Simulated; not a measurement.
Tb, 65 electrons, occupied as [Kr] 4d10 4f9.25 5s2 5p5.75 6s2 (fractional occupations, a model configuration).

Calculated with a radial shooting solver on a logarithmic mesh with Libxc functionals: Dirac Kohn-Sham, SOGGA, spin-unpolarised, spherical densities, point nucleus; open shells are shared between the two j in proportion to 2j + 1.

Energy parts (eV):
total: -318760.58
kinetic: 348651.55
electron-nucleus: -784939.73
Hartree: 124406.47
exchange-correlation: -6878.87

Orbitals (lengths in bohr, moments of r in powers of bohr):
| orbital | occ. | eigenvalue (eV) | <r> |
|---|---|---|---|
| 1s1/2 | 2 | -51783.82 | 0.02151 |
| 2s1/2 | 2 | -8579.138 | 0.09097 |
| 2p1/2 | 2 | -8153.088 | 0.07591 |
| 2p3/2 | 4 | -7406.909 | 0.08285 |
| 3s1/2 | 2 | -1901.718 | 0.2390 |
| 3p1/2 | 2 | -1716.485 | 0.2287 |
| 3p3/2 | 4 | -1562.458 | 0.2419 |
| 3d3/2 | 4 | -1243.274 | 0.2141 |
| 3d5/2 | 6 | -1209.658 | 0.2182 |
| 4s1/2 | 2 | -375.7177 | 0.5417 |
| 4p1/2 | 2 | -303.1847 | 0.5530 |
| 4p3/2 | 4 | -268.8705 | 0.5833 |
| 4d3/2 | 4 | -149.4566 | 0.6183 |
| 4d5/2 | 6 | -143.2649 | 0.6291 |
| 4f5/2 | 3.96429 | -2.8943 | 0.9121 |
| 4f7/2 | 5.28571 | -2.1220 | 0.9373 |
| 5s1/2 | 2 | -47.2251 | 1.330 |
| 5p1/2 | 1.91667 | -27.8017 | 1.504 |
| 5p3/2 | 3.83333 | -23.4408 | 1.610 |
| 5d3/2 | 0 | -1.3742 | 3.343 |
| 5d5/2 | 0 | -1.1871 | 3.517 |
| 6s1/2 | 2 | -3.6567 | 4.158 |
| 6p1/2 | 0 | -1.2581 | 5.663 |
| 6p3/2 | 0 | -1.0469 | 6.059 |

The highest occupied level is 4f7/2 at -2.122 eV. Summed over all electrons, <r^2> = 79.55 bohr^2, which gives a Langevin (diamagnetic) susceptibility term of -63 x 10^-6 cm^3/mol. The density falls to 0.001 e/bohr^3 at r = 5.20 bohr.

Timing: the run behind this took 0.19 s (wall time) on one thread (processor not recorded).
